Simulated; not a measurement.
An input meant for Hf(C5H4SeMe)Cl3 (C6H7Cl3HfSe) (charge 0, singlet).

```yaml
crystal:
  periodic: [false, false, false]
  atoms:
    - {symbol: Hf, position_ang: [0.477416, -0.147483, -1.683681]}
    - {symbol: C, position_ang: [-0.082142, 0.702080, 0.588829]}
    - {symbol: Se, position_ang: [-1.880493, 1.271729, 0.770647]}
    - {symbol: C, position_ang: [-2.651528, -0.404447, 1.390324]}
    - {symbol: C, position_ang: [0.964280, 1.532306, 0.084554]}
    - {symbol: C, position_ang: [2.139441, 0.737851, -0.026579]}
    - {symbol: C, position_ang: [1.823868, -0.578774, 0.391305]}
    - {symbol: C, position_ang: [0.450952, -0.609695, 0.767622]}
    - {symbol: H, position_ang: [-3.718616, -0.199765, 1.555188]}
    - {symbol: H, position_ang: [-2.187688, -0.710495, 2.338764]}
    - {symbol: H, position_ang: [-2.540408, -1.177901, 0.616905]}
    - {symbol: H, position_ang: [0.873255, 2.587467, -0.174397]}
    - {symbol: H, position_ang: [3.107521, 1.077796, -0.397872]}
    - {symbol: H, position_ang: [2.506400, -1.429632, 0.398358]}
    - {symbol: H, position_ang: [-0.094487, -1.485314, 1.117198]}
    - {symbol: Cl, position_ang: [2.252381, -1.081899, -2.941793]}
    - {symbol: Cl, position_ang: [-0.207195, 1.713577, -2.981386]}
    - {symbol: Cl, position_ang: [-1.232968, -1.797391, -1.813987]}
basis:
  gaussian: {orbitals: def2-mTZVP}
hamiltonian: {xc: {name: B97M-V}}
multiplicity: 3
output: {forces: true}
```

```sh
$ dft run in.yaml --threads 2 --pin off --events-out ev --progress --plain --max-ram 32768MiB --backend cuda --devices 0, --max-vram 18GiB
```

Question: Predict how the program answers.

Answer: The input was rejected before any iteration. The input holds a key that doesn't belong there (the spin goes under magnetization).
```
Error: YAML parse error: error: line 25 column 1: unknown field `multiplicity`, expected one of crystal, accuracy, basis, kpoints, hamiltonian, magnetization, projection, total_charge, correlation, batch, efield, external_charges, scf, relax, neb, saddle, md, ramp, phonons, dielectric, real_time, elastic, magnetic_configurations, gw, evaluate, workflow, output, checkpoint, execution
23 |   gaussian: {orbitals: def2-mTZVP}
24 | hamiltonian: {xc: {name: B97M-V}}
25 | multiplicity: 3
26 | output: {forces: true}
```

Timing: the run behind this (18 atoms in its input) lasted 0.05 s of wall time on one NVIDIA H100 GPU, with 2 threads of AMD EPYC 7R13. The host and GPU were shared with other jobs. The program was a development build.
